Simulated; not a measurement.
## A basis-limit estimate, worked out

An elementary step of CH$_{5}$AlOS, closed shell (CH₅AlOS ([CH3][O][AlH][SH]) → CH₃AlO ([CH2]1[O][AlH]1) + H₂S (still joined by a long Al–S bond); Al–S, C–H broken or loosened, Al–C, S–H formed or tightened). “Start” and “end” are the PBE0-D4/def2-TZVP structures reached by relaxing down either side of its saddle point, with the molecules still in contact.

Basis: def2-TZVPP and def2-QZVPP; cores frozen in the correlated methods.

Energies in eV:

| quantity | end | start |
| --- | --- | --- |
| Hartree–Fock, triple zeta (X = 3) | -20547.99905 | -20551.40816 |
| Hartree–Fock, quadruple zeta (X = 4) | -20548.66483 | -20552.06704 |
| MP2 correlation, X = 3 | -18.60367 | -18.14448 |
| MP2 correlation, X = 4 | -20.03074 | -19.57314 |
| CCSD(T) correlation, X = 3 | -20.50681 | -20.02214 |

**Question.** Work out the step energy at the basis limit: extrapolate Hartree–Fock as E(X) = E∞ + A exp(−7.88 √X) and the MP2 correlation as E(X) = E∞ + B X^−2.97 (the exponents that Neese and Valeev fitted for def2-TZVPP and QZVPP), then add CCSD(T) − MP2 in triple zeta.

**Answer.** Each step is linear, so take the differences first (end − start): Hartree–Fock 3.40911 (X = 3) and 3.40221 (X = 4); MP2 correlation -0.45919 and -0.45760; CCSD(T) correlation -0.48467.
Two points give E∞ = E(4) + w [E(4) − E(3)], with w = 1/(exp(7.88 (2 − √3)) − 1) = 0.1377 for Hartree–Fock and w = 1/((4/3)^2.97 − 1) = 0.7407 for the correlation.
Hartree–Fock: 3.40221 + 0.1377 × (-0.00690) = 3.4013 eV.
MP2 correlation: -0.45760 + 0.7407 × 0.00159 = -0.4564 eV.
CCSD(T) − MP2: -0.48467 − (-0.45919) = -0.0255 eV.
Sum: 3.4013 + (-0.4564) + (-0.0255) = 2.9194 eV, or 67.32 kcal/mol. Plain CCSD(T) in triple zeta gives 2.9244 eV, so the larger basis shifts the result by -0.0050 eV.

The T1 diagnostic stays at or below 0.016.

Labels in which every atom is bracketed show which atoms are joined, not bond orders.

For scale, one of the runs: CCSD(T)/def2-TZVPP, 216 basis functions, launched by `dft run in.yaml --threads 4 --pin off --events-out ev --progress --plain --max-ram 9574MiB`. The run took 43 s on 4 CPU threads of an Arm Neoverse V2 (shared host), with 3 GiB of host memory at its peak.
